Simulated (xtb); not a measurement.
C₆H₁₃Te, charge +1, triplet, geometry from GFN2-xTB of the parent state (a state made from the parent by changing its charge; the spin is typed, not shown lowest); GFN1-xTB (xtb 6.7.1).

The xtb input:
```
$ xtb mol.xyz --gfn 1 --chrg 1 --uhf 2 --json

# file mol.xyz
20

C      1.65639927    -0.53950769    -1.06783427
C      2.01394217    -0.05564950     0.26002479
C      2.10320136    -0.95431061     1.44412771
Te     0.00312691     0.71160316    -0.37816026
C     -1.28741786    -0.94130866     0.39620253
C     -2.38415573    -1.20052357    -0.62075328
C     -1.82321391    -0.55754762     1.76256507
H      2.15713763    -0.11494546    -1.92805634
H      1.38223245    -1.58180518    -1.17568321
H      2.67604522     0.80429317     0.29694005
H      1.42988114    -1.80531822     1.38046159
H      1.92974543    -0.41480070     2.37335472
H      3.12339219    -1.34075194     1.48592398
H     -0.61999619    -1.80549726     0.46508670
H     -2.98865258    -2.04043820    -0.28176385
H     -1.97539430    -1.45265812    -1.59918386
H     -3.04175095    -0.33888692    -0.72362284
H     -1.02017358    -0.36512794     2.47316404
H     -2.42666138    -1.37731673     2.14916644
H     -2.46093639     0.32297557     1.70255057
```

What the program printed (banner, timings and long lists left out):

```
   ID    Z sym.   atoms
    1    6 C      1-3, 5-7
    2   52 Te     4
    3    1 H      8-20

           -------------------------------------------------
          |                Calculation Setup                |
           -------------------------------------------------

           -------------------------------------------------
          |                 G F N 1 - x T B                 |
           -------------------------------------------------

          ...................................................
          :                      SETUP                      :
          :.................................................:
          :  # basis functions                  60          :
          :  # atomic orbitals                  59          :
          :  # shells                           41          :
          :  # electrons                        42          :
          :  # halogen bonds                     0          :
          :  max. iterations                   250          :
          :  Hamiltonian                  GFN1-xTB          :
          :  restarted?                      false          :
          :  GBSA solvation                  false          :
          :  PC potential                    false          :
          :  electronic temp.          300.0000000     K    :
          :  accuracy                    1.0000000          :
          :  -> integral cutoff          0.2500000E+02      :
          :  -> integral neglect         0.1000000E-07      :
          :  -> SCF convergence          0.1000000E-05 Eh   :
          :  -> wf. convergence          0.2000000E-04 e    :
          :  Broyden damping             0.4000000          :
          :  net charge                          1          :
          :  unpaired electrons                  2          :
          ...................................................

 iter      E             dE          RMSdq      gap      omega  full diag
   1    -23.0959832 -0.230960E+02  0.765E+00    0.15       0.0  T
   2    -23.0801070  0.158762E-01  0.438E+00    0.12       1.0  T
   3    -22.7544396  0.325667E+00  0.393E+00    1.52       1.0  T
   4    -23.0929533 -0.338514E+00  0.133E+00    0.65       1.0  T
   5    -23.0755511  0.174023E-01  0.114E+00    0.32       1.0  T
   6    -23.1377407 -0.621896E-01  0.155E-01    0.06       1.0  T
   7    -23.1362137  0.152699E-02  0.279E-01    0.16       1.0  T
   8    -23.1382435 -0.202983E-02  0.103E-01    0.11       1.0  T
   9    -23.1384597 -0.216204E-03  0.722E-02    0.08       1.0  T
  10    -23.1385125 -0.527745E-04  0.525E-02    0.10       1.0  T
  11    -23.1386187 -0.106181E-03  0.607E-03    0.09       3.7  T
  12    -23.1386180  0.632904E-06  0.678E-03    0.09       3.3  T
  13    -23.1386196 -0.151476E-05  0.135E-03    0.09      16.6  T
  14    -23.1386196 -0.487084E-07  0.186E-04    0.09     120.0  T
  15    -23.1386196  0.475604E-08  0.372E-04    0.09      60.1  T
  16    -23.1386196 -0.524038E-08  0.359E-05    0.09     622.8  T

   *** convergence criteria satisfied after 16 iterations ***

 transition dipole moment (au) for excitation:          21          22
     X       Y       Z
   1.5238  -0.7084   0.3786  total (au/Debye):    1.723   4.378
 dE (eV)             :    4.622
 oscillator strength :  0.47520E+00

         :::::::::::::::::::::::::::::::::::::::::::::::::::::
         ::                     SUMMARY                     ::
         :::::::::::::::::::::::::::::::::::::::::::::::::::::
         :: total energy             -22.855050534552 Eh    ::
         :: gradient norm              0.088739271306 Eh/a0 ::
         :: HOMO-LUMO gap              0.086653454118 eV    ::
         ::.................................................::
         :: SCC energy               -23.138619602937 Eh    ::
         :: -> electrostatic           0.102896051701 Eh    ::
         :: repulsion energy           0.292843068971 Eh    ::
[...]
        30                         -0.2468198              -6.7163
        31                         -0.2395231              -6.5178
        32                         -0.2302196              -6.2646
        33                         -0.2238590              -6.0915
       ...                                ...                  ...
        59                          0.3269442               8.8966
      -------------------------------------------------------------
                  HL-Gap            0.0031845 Eh            0.0867 eV
             Fermi-level           -0.5421161 Eh          -14.7517 eV

  Mulliken/CM5 charges         n(s)   n(p)   n(d)
     1C    -0.05450 -0.17092   1.068  2.986  0.000
     2C    -0.01684 -0.09474   1.097  2.920  0.000
     3C    -0.07662 -0.22602   1.019  3.058  0.000
     4Te    0.36925  0.39828   1.991  3.524  0.116
     5C     0.02682 -0.05412   1.114  2.859  0.000
     6C    -0.08698 -0.23725   1.021  3.066  0.000
     7C    -0.08936 -0.23967   1.020  3.069  0.000
     8H     0.09378  0.14805   0.906  0.000  0.000
     9H     0.06953  0.12455   0.930  0.000  0.000
    10H     0.07677  0.13400   0.923  0.000  0.000
    11H     0.05325  0.10659   0.947  0.000  0.000
    12H     0.07473  0.12681   0.925  0.000  0.000
    13H     0.11104  0.16306   0.889  0.000  0.000
    14H     0.05098  0.10869   0.949  0.000  0.000
    15H     0.08627  0.13859   0.914  0.000  0.000
    16H     0.05531  0.10743   0.945  0.000  0.000
    17H     0.06012  0.11284   0.940  0.000  0.000
    18H     0.05017  0.10246   0.950  0.000  0.000
    19H     0.08549  0.13784   0.915  0.000  0.000
    20H     0.06081  0.11353   0.939  0.000  0.000

Wiberg/Mayer (AO) data.
largest (>0.10) Wiberg bond orders for each atom

 ---------------------------------------------------------------------------
     #   Z sym  total        # sym  WBO       # sym  WBO       # sym  WBO
 ---------------------------------------------------------------------------
     1   6 C    3.812 --     2 C    1.103     9 H    0.980     8 H    0.954
                             4 Te   0.717
     2   6 C    3.645 --     1 C    1.103     3 C    1.082    10 H    0.960
                             4 Te   0.436
     3   6 C    3.985 --     2 C    1.082    11 H    0.975    12 H    0.957
                            13 H    0.898
     4  52 Te   2.166 --     5 C    0.823     1 C    0.717     2 C    0.436
     5   6 C    3.864 --     7 C    1.014     6 C    1.006    14 H    0.976
                             4 Te   0.823
     6   6 C    3.975 --     5 C    1.006    16 H    0.985    17 H    0.982
                            15 H    0.948
     7   6 C    3.979 --     5 C    1.014    18 H    0.985    20 H    0.981
                            19 H    0.950
     8   1 H    0.989 --     1 C    0.954
     9   1 H    0.993 --     1 C    0.980
    10   1 H    0.993 --     2 C    0.960
    11   1 H    1.000 --     3 C    0.975
    12   1 H    0.995 --     3 C    0.957
    13   1 H    0.980 --     3 C    0.898
    14   1 H    1.002 --     5 C    0.976
    15   1 H    0.987 --     6 C    0.948
    16   1 H    1.001 --     6 C    0.985
    17   1 H    0.997 --     6 C    0.982
    18   1 H    1.004 --     7 C    0.985
    19   1 H    0.989 --     7 C    0.950
    20   1 H    0.997 --     7 C    0.981
 ---------------------------------------------------------------------------

Topologies differ in total number of bonds
Writing topology from bond orders to xtbtopo.mol

 dipole moment from electron density (au)
     X       Y       Z
   0.5566  -0.8167   0.3317  total (Debye):    2.650

           -------------------------------------------------
          | TOTAL ENERGY              -22.855050534552 Eh   |
          | GRADIENT NORM               0.088739271306 Eh/α |
          | HOMO-LUMO GAP               0.086653454118 eV   |
           -------------------------------------------------

normal termination of xtb
```
